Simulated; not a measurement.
The numbers below are computed, except where a source is named.
Species: Os. Configuration: [Xe] 4f14 5d6 6s2. Code: a radial shooting solver on a logarithmic mesh with Libxc functionals. Model: Dirac Kohn-Sham, AM05, spin-unpolarised, spherical densities, point nucleus; open shells fill j = l - 1/2 first.

Radial electron density D(r) = 4 pi r^2 rho(r):

r (bohr)  D(r) (e/bohr)
0.001918          22.89
0.002621          34.55
0.003552          49.72
0.004814          68.07
0.006524          87.24
0.008842          102.6
0.01198           108.7
0.01624           104.0
0.02201           96.53
0.03007           102.5
0.04075           125.6
0.05523           139.9
0.07485           123.1
0.1014            109.2
0.1375            126.5
0.1863            114.8
0.2525            72.68
0.345             76.31
0.4676            74.21
0.6337            40.42
0.8588            21.76
1.164             14.36
1.577             7.437
2.138             3.470
2.897             1.624
3.958            0.5464
5.364            0.1074
7.27            0.01006
9.853         0.0003583

D(r) has 4 maxima, at r = 0.0121, 0.0548, 0.151, 0.398 bohr, and minima at 0.0235, 0.0983, 0.282 bohr, inside which lie 2.01, 11.11, 29.93 electrons.

The run behind this took 0.25 s on one thread (processor not recorded).
